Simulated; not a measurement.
Fm0.75+, 99.25 electrons, occupied as [Xe] 4f14 5d9.25 5f12 6s2 6p6 7s2 (fractional occupations, a model configuration). All-electron calculation, scalar-relativistic Kohn-Sham, r2SCAN, spin-unpolarised, spherical densities, finite nucleus; meta-GGA in the generalised Kohn-Sham scheme; Fermi nuclear charge, rms radius 5.89 fm (estimated from 0.836 A^(1/3) + 0.57 fm). Program: a radial shooting solver on a logarithmic mesh with Libxc functionals.

Normalised radial functions P(r) = r R(r), r in bohr:

r,5p,6s
0.0009431,0.0072,0.0875
0.001218,0.0108,0.1007
0.001561,0.0158,0.1139
0.002017,0.0235,0.1273
0.002605,0.0348,0.1393
0.003338,0.0507,0.1477
0.004312,0.0740,0.1503
0.00557,0.1068,0.1433
0.007138,0.1499,0.1234
0.00922,0.2078,0.0852
0.01191,0.2786,0.0269
0.01526,0.3539,-0.0466
0.01972,0.4235,-0.1300
0.02547,0.4569,-0.1986
0.03263,0.4163,-0.2194
0.04216,0.2587,-0.1602
0.05402,-0.0163,-0.0149
0.06978,-0.3640,0.1804
0.09014,-0.6081,0.3050
0.1155,-0.5361,0.2303
0.1492,-0.0517,-0.0662
0.1927,0.6063,-0.3759
0.247,0.8884,-0.3692
0.3191,0.4120,0.0574
0.4121,-0.6076,0.5368
0.5282,-1.3880,0.5241
0.6822,-1.4410,-0.0878
0.8813,-0.9191,-0.8072
1.129,-0.3940,-1.0884
1.459,-0.1063,-0.8857
1.869,-0.0186,-0.5000
2.415,-0.0017,-0.1903
3.119,-0.0001,-0.0477
3.997,0.0000,-0.0084
5.164,0.0000,-0.0008
6.67,0.0000,0.0000
8.547,0.0000,0.0000
11.04,0.0000,0.0000

5p: eigenvalue -299.19 eV, 3 radial nodes at r = 0.0533, 0.152, 0.356 bohr, <r> = 0.643 bohr, 90 % of the charge inside 0.912 bohr. 6s: eigenvalue -70.714 eV, 5 radial nodes at r = 0.0131, 0.0551, 0.142, 0.311, 0.663 bohr, <r> = 1.24 bohr, 90 % of the charge inside 1.77 bohr.

Time and hardware: the calculation behind this took 0.35 s of wall time on one thread (processor not recorded).
